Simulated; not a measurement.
Species: Bh7+. Configuration: [Xe] 4f14 5d10 5f14 6s1.5 6p6 6f0.5 (fractional occupations, a model configuration). Method: Dirac Kohn-Sham, BLYP, spin-unpolarised, spherical densities, finite nucleus; open shells fill j = l - 1/2 first; Fermi nuclear charge, rms radius 5.97 fm (estimated from 0.836 A^(1/3) + 0.57 fm); computed with a radial shooting solver on a logarithmic mesh with Libxc functionals.

Normalised radial functions P(r) = r R(r) (large component), r in bohr:

r,6d3/2,6d5/2,6f5/2
0.0004702,0.0000,0.0000,0.0000
0.0006423,0.0000,0.0000,0.0000
0.0008705,0.0001,0.0000,0.0000
0.001189,0.0001,0.0000,0.0000
0.001612,0.0002,0.0000,0.0000
0.002202,0.0004,0.0001,0.0000
0.002984,0.0008,0.0003,0.0000
0.004077,0.0015,0.0007,0.0000
0.005525,0.0030,0.0015,0.0000
0.007548,0.0062,0.0036,0.0001
0.01023,0.0121,0.0078,0.0002
0.01398,0.0240,0.0169,0.0005
0.01894,0.0451,0.0343,0.0014
0.02588,0.0819,0.0665,0.0039
0.03507,0.1348,0.1159,0.0098
0.04791,0.1980,0.1800,0.0239
0.06493,0.2358,0.2277,0.0522
0.08871,0.1893,0.2022,0.1023
0.1202,0.0158,0.0505,0.1667
0.1642,-0.2283,-0.1926,0.2155
0.2226,-0.3140,-0.3138,0.1849
0.3041,-0.0567,-0.1052,0.0273
0.4121,0.3555,0.3047,-0.1994
0.563,0.4420,0.4561,-0.3454
0.7631,-0.0130,0.0689,-0.2636
1.042,-0.6508,-0.5666,0.0429
1.413,-0.9355,-0.9105,0.4285
1.93,-0.7340,-0.7663,0.7101
2.616,-0.3397,-0.3781,0.6887
3.574,-0.0789,-0.0944,0.3913
4.843,-0.0081,-0.0105,0.1169
6.617,-0.0002,-0.0003,0.0137

6d3/2 (empty): eigenvalue -84.648 eV, 3 radial nodes at r = 0.123, 0.317, 0.758 bohr, <r> = 1.59 bohr, 90 % of the charge inside 2.28 bohr. 6d5/2 (empty): eigenvalue -81.422 eV, 3 radial nodes at r = 0.129, 0.330, 0.790 bohr, <r> = 1.66 bohr, 90 % of the charge inside 2.37 bohr. 6f5/2: eigenvalue -47.567 eV, 2 radial nodes at r = 0.316, 1.01 bohr, <r> = 2.42 bohr, 90 % of the charge inside 3.48 bohr.

Timing: the run behind this took 0.17 s of wall time on one thread (processor not recorded).
